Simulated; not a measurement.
# Abstraction of Cl: B(CH3)2Cl + AlF2 → B(CH3)2 + AlClF2

Species: B(CH3)2Cl (chlorodimethylborane), singlet; AlF2 `[F][Al][F]`, doublet; B(CH3)2, doublet; AlClF2 `[F][Al]([F])[Cl]`, singlet. A radical takes Cl: the energy is the difference in strength between the B–Cl bond broken and the Al–Cl bond made.

Shapes, held fixed at every level: PBE0-D4/def2-TZVP. Programs: an electronic-structure code. The zero-point and thermal change to 298 K, harmonic and unscaled (PBE0-D4/def2-TZVP), is -4.3 kJ/mol.

```csv
level,kind,ΔH(298 K) (kJ/mol),less CCSD(T)/CBS estimate,core time (sum over the molecules)
SPW92/def2-TZVPP,LDA,+63.3,+30.2,9.4 s
wB97M-V/def2-TZVPP,range-separated hybrid,+36.5,+3.4,70 s
wB97X-V/def2-TZVPP,range-separated hybrid,+35.7,+2.6,52 s
CCSD(T)/def2-SVP,coupled cluster or CI,+37.5,+4.4,21 s
CCSD(T)/def2-TZVPP,coupled cluster or CI,+35.7,+2.6,4.2 min
CCSD/def2-TZVPP,coupled cluster or CI,+30.5,-2.6,–
CCSD(T)/CBS estimate,coupled cluster or CI,+33.1,0.0,8 min
```

The highest level, CCSD(T)/CBS estimate, gives ΔH(298 K) = +33.1 kJ/mol; the levels span +30.5 to +63.3. The column of differences is taken from that level and isn't an error. No measured value is set beside it here. Open shells run unrestricted unless RO is named. The CBS estimate extrapolates MP2 from def2-TZVPP and def2-QZVPP and adds CCSD(T) − MP2 in the triple-zeta set, cores frozen. Core time is wall time times threads, on shared x86 and Arm servers, and rough.

Cost: 24 of the runs behind this (inputs of 3 to 10 atoms) took 0.45 s to 2 min of wall time each (median 4.3 s), on 2 to 4 threads of Arm Neoverse V1 (where recorded), plus one NVIDIA H100 GPU for one of the runs. Some hosts and some GPUs were shared, and the program was a development build.
